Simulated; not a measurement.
Program: an electronic-structure code. Geometries: PBE0-D4/def2-TZVP. ΔE: electronic, gas phase. CCSD(T)/CBS is the MP2 limit (def2-TZVPP, def2-QZVPP) plus CCSD(T) − MP2 in def2-TZVPP, frozen cores. DFT in def2-TZVPP. B3LYP here is the variant with VWN-RPA as its local correlation; programs differ in this. def2 core potentials past Kr. For As, In outer-core shells are correlated without core-valence functions, which leaves a few kJ/mol of doubt a bond. Scalar relativity is left out up to krypton. Each species was taken in one conformer, which may not be the lowest.

Reaction (substitution at a C–Si bond): `C[SiH2]C[AsH2]` + `[NH2][InH2]` → `C[NH][InH2]` + `[SiH3]C[AsH2]`

`C[SiH2]C[AsH2]`:

Cartesian coordinates in Å:
```
C 0.898 0.258 1.713
Si 0.690 -0.810 0.191
C -0.054 0.155 -1.232
As -1.775 1.008 -0.753
H 1.552 1.109 1.504
H -0.063 0.648 2.056
H 1.342 -0.316 2.530
H -0.200 -1.965 0.501
H 2.014 -1.355 -0.227
H 0.625 0.962 -1.520
H -0.184 -0.499 -2.096
H -2.323 1.101 -2.173
H -2.523 -0.295 -0.493
```

`[NH2][InH2]`:

Cartesian coordinates in Å:
```
N -0.396 0.046 -0.977
In 0.356 -0.040 0.881
H -1.124 -0.556 -1.323
H -0.090 0.693 -1.684
H 1.593 1.096 1.214
H -0.339 -1.238 1.889
```

`C[NH][InH2]`:

Z-matrix (Å, degrees):
```
C
N 1 1.443
H 1 1.098 2 112.6
H 1 1.093 2 110.1 3 119.2
H 1 1.098 2 112.6 3 -121.6
In 2 2.011 1 128.0 3 -119.2
H 2 1.008 1 112.6 3 60.8
H 6 1.711 2 115.1 1 180.0
H 6 1.713 2 113.8 1 -0.0
```

`[SiH3]C[AsH2]`:

Cartesian coordinates in Å:
```
Si 1.122 -0.520 -0.088
C -0.057 0.828 0.441
As -1.944 0.505 -0.065
H 2.523 -0.220 0.323
H 1.086 -0.665 -1.568
H 0.717 -1.811 0.530
H -0.041 0.959 1.526
H 0.226 1.789 0.003
H -1.983 -0.947 0.399
H -1.649 0.081 -1.501
```

(1) Is it downhill or uphill in electronic energy at CCSD(T)/CBS, and by how much? (Best estimate.)

(2) What do these levels give: PBE-D4, B3LYP-D4, ωB97X-V, B2PLYP, r2SCAN, PBE0, MP2/def2-TZVPP, SCS-MP2/def2-TZVPP, HF/def2-QZVPP, MP2/def2-QZVPP, MP2/CBS(def2), CCSD/CBS(def2)? (An estimate is asked.)

Largest T1 diagnostic among the species: 0.016.

Results:

(1) The program gave: Uphill: ΔE = +19.6 kcal/mol.

(2) Computed: PBE-D4 18.6, B3LYP-D4 18.7, ωB97X-V 19.2, B2PLYP 18.9, r2SCAN 19.8, PBE0 19.1, MP2/def2-TZVPP 20.2, SCS-MP2/def2-TZVPP 19.0, HF/def2-QZVPP 18.4, MP2/def2-QZVPP 20.5, MP2/CBS(def2) 20.8, CCSD/CBS(def2) 19.7 kcal/mol.

From PBE to PBE0 (25 % exact exchange), in def2-TZVPP and without D4, ΔE moves by +0.9 kcal/mol.

Wall-clock times of runs on species here (6 to 13 atoms): PBE-D4/def2-TZVPP single point (4 runs), 1.6 to 3.7 s each; B3LYP-D4/def2-TZVPP single point (4 runs), 1.9 to 8 s each; wB97X-V/def2-TZVPP single point (4 runs), 3.9 to 13 s each; MP2/def2-QZVPP single point (3 runs), 8 to 45 s each; PBE0-D4/def2-TZVP relaxation (4 runs), 8 to 48 s each; CCSD(T)/def2-TZVPP single point (4 runs), 10 s to 4.9 min each. They ran on 2 to 4 threads of Arm Neoverse V1 or Arm Neoverse V2 (where recorded). Some hosts were shared with other jobs. The program was a development build.
